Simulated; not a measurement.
Problem. The mean radii <r> (bohr) of the occupied orbitals of an atom or ion are listed with their occupations. All-electron calculation, Dirac Kohn-Sham, PBE, spin-unpolarised, spherical densities, point nucleus. Program: a radial shooting solver on a logarithmic mesh with Libxc functionals.

| orbital | occ. | <r> |
|---|---|---|
| 1s1/2 | 2 | 0.01100 |
| 2s1/2 | 2 | 0.04529 |
| 2p1/2 | 2 | 0.03589 |
| 2p3/2 | 4 | 0.04810 |
| 3s1/2 | 2 | 0.1191 |
| 3p1/2 | 2 | 0.1111 |
| 3p3/2 | 4 | 0.1328 |
| 3d3/2 | 4 | 0.1136 |
| 3d5/2 | 6 | 0.1197 |
| 4s1/2 | 2 | 0.2564 |
| 4p1/2 | 2 | 0.2530 |
| 4p3/2 | 4 | 0.2937 |
| 4d3/2 | 4 | 0.2862 |
| 4d5/2 | 6 | 0.2974 |
| 4f5/2 | 6 | 0.2782 |
| 4f7/2 | 8 | 0.2835 |
| 5s1/2 | 2 | 0.5151 |
| 5p1/2 | 2 | 0.5283 |
| 5p3/2 | 4 | 0.6121 |
| 5d3/2 | 4 | 0.6601 |
| 5d5/2 | 6 | 0.6874 |
| 6s1/2 | 2 | 1.109 |
| 6p1/2 | 2 | 1.216 |
| 6p3/2 | 4 | 1.476 |
| 5f5/2 | 6 | 0.8864 |
| 5f7/2 | 8 | 0.9123 |
| 7s1/2 | 2 | 2.947 |
| 6d3/2 | 1 | 2.200 |
| 7p1/2 | 2 | 3.771 |

Name the element and its charge. Open shells, if any, fill j = l - 1/2 first.

Solution. Z = 105, dubnium, charge 0: Db in [Rn] 5f14 6d1 7s2 7p2. The 1s radius gives Z: for a bare nucleus <r> = (2 gamma + 1)/(2Z) with gamma = sqrt(1 - (Z/c)^2), 0.01088 bohr for Z = 105, and screening makes it slightly larger (0.01100 here). The occupations add up to 105, and the charge is Z minus that.

Time and hardware: the calculation behind this needed 0.33 s of wall time on one thread (processor not recorded).
